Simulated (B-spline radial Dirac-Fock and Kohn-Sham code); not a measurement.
Electron momentum distribution of Lr: Compton profiles

System: atomic lawrencium in the configuration [Rn] 5f14 6d1 7s1 7p1 (not the ground configuration).

Input file task.json (cfg lists n, l and occupation; rrms is the nuclear radius in fm):

```json
{"items": [{
  "Z": 103,
  "q": 0,
  "cfg": [[1, 0, 2], [2, 0, 2], [2, 1, 6], [3, 0, 2], [3, 1, 6], [3, 2, 10], [4, 0, 2], [4, 1, 6], [4, 2, 10], [4, 3, 14], [5, 0, 2], [5, 1, 6], [5, 2, 10], [5, 3, 14], [6, 0, 2], [6, 1, 6], [6, 2, 1], [7, 0, 1], [7, 1, 1]],
  "A": 266,
  "rrms": 5.9465,
  "do": ["scatter"],
  "s": [0.0, 0.07, 0.08, 0.09, 0.11, 0.13, 0.15, 0.18, 0.21, 0.25, 0.29, 0.34, 0.41, 0.48, 0.56, 0.67, 0.78, 0.92, 1.09, 1.28, 1.51, 1.78, 2.1],
  "pz": [0, 0.1, 0.2, 0.3, 0.4, 0.5, 0.6, 0.8, 1.0, 1.2, 1.4, 1.6, 1.8, 2.0, 2.5, 3.0, 4.0, 5.0, 7.0, 10.0, 15.0, 20.0, 30.0, 40.0, 60.0, 100.0],
  "hv_scatter": [1000, 8047.8, 20000, 30000, 100000, 200000, 500000, 1000000]
}]}
```

Command: `python xray_run.py task.json out`

The computed values come from a radial finite-basis atomic code: the impulse approximation on configuration-average Dirac-Fock orbitals. pz is in atomic units of momentum; subshell profiles are per electron, for a selection of subshells; open shells are spread over both j values by their weights.

```
 pz   J total  J 1s1/2   J 4s1/2   J 5s1/2   J 7p3/2
  0     12.99  0.00613    0.0949     0.187      1.54
0.1     12.80  0.00613    0.0949     0.187      1.51
0.2     12.18  0.00613    0.0947     0.186      1.24
0.3     11.30  0.00613    0.0945     0.184     0.761
0.4     10.51  0.00613    0.0942     0.181     0.361
0.5     9.943  0.00613    0.0937     0.178     0.143
0.6     9.544  0.00613    0.0932     0.174    0.0528
0.8     8.923  0.00613    0.0919     0.165    0.0159
  1     8.324  0.00613    0.0903     0.153    0.0150
1.2     7.736  0.00613    0.0884     0.141    0.0127
1.4     7.208  0.00613    0.0861     0.127   0.00901
1.6     6.762  0.00613    0.0836     0.113   0.00566
1.8     6.394  0.00613    0.0808    0.0993   0.00332
  2     6.083  0.00613    0.0779    0.0862   0.00190
2.5     5.423  0.00613    0.0697    0.0581  0.000692
  3     4.792  0.00612    0.0610    0.0387  0.000603
  4     3.585  0.00611    0.0439    0.0229  0.000442
  5     2.710  0.00610    0.0295    0.0215  0.000182
  7     1.870  0.00607    0.0138    0.0153  6.11e-05
 10     1.249  0.00601    0.0104   0.00383  3.51e-05
 15    0.6458  0.00587   0.00638   0.00252  6.87e-06
 20    0.3742  0.00568   0.00183  0.000779  5.26e-06
 30    0.1545  0.00518  0.000998  0.000277    < 1e-6
 40   0.07621  0.00458  0.000502  0.000151    < 1e-6
 60   0.02567  0.00336  4.99e-05  1.45e-05    < 1e-6
100  0.006497  0.00161  2.76e-05  7.52e-06    < 1e-6
```

J(0) = 12.99. The 7s1/2 subshell gives the largest part, 12 %.

Mean momentum ⟨p⟩ by subshell (a.u.): 1s1/2 142, 2s1/2 50.0, 2p1/2 64.2, 2p3/2 47.3, 3s1/2 24.1, 3p1/2 28.6, 3p3/2 23.6, 3d3/2 28.3, 3d5/2 27.0, 4s1/2 13.0, 4p1/2 14.7, 4p3/2 12.6, 4d3/2 14.3, 4d5/2 13.7, 4f5/2 15.2, 4f7/2 15.0, 5s1/2 6.78, 5p1/2 7.33, 5p3/2 6.33, 5d3/2 6.55, 5d5/2 6.27, 5f5/2 5.35, 5f7/2 5.17, 6s1/2 2.84, 6p1/2 2.89, 6p3/2 2.26, 6d3/2 1.41, 6d5/2 1.32, 7s1/2 0.705, 7p1/2 0.554, 7p3/2 0.459.
